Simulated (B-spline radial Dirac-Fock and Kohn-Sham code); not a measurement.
# Elastic scattering of 4.97 keV positrons by the Pa atom

Calculated with an atomic code on a B-spline grid, using relativistic (Dirac) partial waves in the static field of the Dirac-Fock atom, without polarisation or absorption potentials.

```
θ (°)  dσ/dΩ (Å²/sr)
    5           13.7
   10           1.92
   15          0.579
   20          0.251
   25          0.132
   30         0.0766
   35         0.0482
   40         0.0323
   45         0.0227
   50         0.0167
   55         0.0127
   60        0.00987
   65        0.00788
   70        0.00642
   75        0.00532
   80        0.00449
   85        0.00383
   90        0.00331
   95        0.00290
  100        0.00256
  105        0.00228
  110        0.00206
  115        0.00187
  120        0.00171
  125        0.00158
  130        0.00147
  135        0.00138
  140        0.00130
  145        0.00124
  150        0.00119
  155        0.00115
  160        0.00111
  165        0.00109
  170        0.00107
  175        0.00106
```

The total elastic cross section is 1.86 Å², the first transport cross section 0.0597 Å² and the second, weighted with (3/2) sin²θ, 0.121 Å². The mean deflection is ⟨1 − cos θ⟩ = 0.0321, and 0.63 % of the collisions scatter beyond 90°.

Phase shifts modulo π (rad) for κ = −1 to −5: 1.050, -0.926, -0.083, 0.531, 0.988.
